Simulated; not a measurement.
A set of 12 reactions (ligand exchange), with CCSD(T)/CBS values in kJ/mol:

```json
{"reaction": "`CB(N)P` + HCl → `CB(N)Cl` + PH₃", "ΔE": "-80.6"}
{"reaction": "`CB(C)[SiH2]F` + `O[SiH](O)O` → `O[SiH](O)O[SiH2]F` + `CBC`", "ΔE": "-150.2"}
{"reaction": "`CC(C)[NH][GaH][F]` + H₂Se → `[F][GaH][SeH]` + `CC(C)N`", "ΔE": "-54.9"}
{"reaction": "`N[AsH][SiH3]` + `N[SiH](O)Cl` → `N[SiH](Cl)O[SiH3]` + `N[AsH2]`", "ΔE": "-77.3"}
{"reaction": "`CB(C)[SiH2]F` + `N[SiH3]` → `CB(C)N[SiH3]` + `F[SiH3]`", "ΔE": "-151.8"}
{"reaction": "`S[SiH2][TeH]` + CH₃OH → `CO[SiH2]S` + H₂Te", "ΔE": "-31.3"}
{"reaction": "`C[SiH2]CSS` + `[NH2][SnH3]` → `C[SiH2][NH][SnH3]` + `CSS`", "ΔE": "-67.1"}
{"reaction": "`[SiH3][SiH2][SiH3]` + `CC[SeH]` → `CC[Se][SiH3]` + `[SiH3][SiH3]`", "ΔE": "-52.7"}
{"reaction": "`CN(C)P` + `[OH][SbH2]` → `P[O][SbH2]` + `CNC`", "ΔE": "-5.2"}
{"reaction": "`CCB(F)Cl` + H–F → `FB(F)Cl` + `CC`", "ΔE": "-125.3"}
{"reaction": "`BC([SiH3])Br` + H₂Se → `[SiH3][SeH]` + `BCBr`", "ΔE": "-66.8"}
{"reaction": "`CSC[SiH2]O` + `N[Si](O)(F)F` → `O[SiH2]N[Si](O)(F)F` + `CSC`", "ΔE": "-70.7"}
```

Calculated with an electronic-structure code (gas phase, PBE0-D4/def2-TZVP geometries, no zero-point term in ΔE). CCSD(T)/CBS adds triple-zeta CCSD(T) − MP2 to the extrapolated MP2 energy (def2 sets, frozen cores). This one scheme is used for every species. DFT in def2-TZVPP. B3LYP here is the variant with VWN-RPA as its local correlation; programs differ in this. Elements past krypton have def2 core potentials. For As, Br, Ga, Sb, Se, Sn, Te outer-core shells are correlated without core-valence functions, which leaves a few kJ/mol of doubt a bond. Scalar relativity is left out up to krypton. Each species was taken in one conformer, which may not be the lowest. Close contacts that the SMILES don't draw, and that count in the energies: Br···B 2.32 Å in `BCBr`.

(1) Give the mean, mean absolute and largest difference (level minus CCSD(T)/CBS, kJ/mol) for: PBE-D4, r2SCAN-D4, ωB97M-V, PBE, r2SCAN, B3LYP, HF/def2-TZVPP, MP2/def2-TZVPP, SCS-MP2/def2-TZVPP, CCSD/def2-TZVPP, HF/def2-QZVPP, SCS-MP2/def2-QZVPP, HF/CBS(def2), CCSD/CBS(def2). (An estimate is asked.)

The largest T1 diagnostic in the set is 0.015, for `P[O][SbH2]` (customary mark 0.02).

CCSD(T)/CBS is a level of theory with its own doubt, and the functionals carry their triple-zeta basis error, so these figures describe this set and don't rank the functionals.

## Answers

(1) Computed: 
```tsv
level	mean	mean absolute	largest
PBE-D4	8.4	10.4	26.6
r2SCAN-D4	0.1	4.3	-10.9
ωB97M-V	-1.7	2.8	-7.5
PBE	6.9	11.0	25.9
r2SCAN	-0.3	4.7	-12.3
B3LYP	-3.7	5.6	-17.7
HF/def2-TZVPP	-15.6	16.3	-28.5
MP2/def2-TZVPP	-2.5	3.4	-9.1
SCS-MP2/def2-TZVPP	-5.0	5.4	-9.4
CCSD/def2-TZVPP	-2.9	3.9	-11.2
HF/def2-QZVPP	-16.4	17.2	-30.9
SCS-MP2/def2-QZVPP	-4.7	4.9	-10.5
HF/CBS(def2)	-16.6	17.4	-31.4
CCSD/CBS(def2)	-1.8	2.2	-3.7
```

Wall times of runs on species here (2 to 15 atoms): PBE-D4/def2-TZVPP single point (46 runs), 0.2 to 8.5 s each on 2 to 4 threads, plus one NVIDIA H100 GPU for 3 of the runs; B97M-V/def2-TZVPP single point (41 runs), 0.45 to 15 s each on 2 to 4 threads, plus one NVIDIA H100 GPU for one of the runs; MP2/def2-QZVPP single point (34 runs), 4.2 to 42 s each on 2 to 4 threads, plus one NVIDIA H100 GPU for 3 of the runs; PBE0-D4/def2-TZVP vibrational analysis (41 runs), 1.2 s to 4.8 min each on 2 to 4 threads, plus one NVIDIA H100 GPU for 2 of the runs. They ran on various AMD EPYC, Arm Neoverse and Intel Xeon processors (where recorded). Some hosts and some GPUs were shared, and the program was a development build.
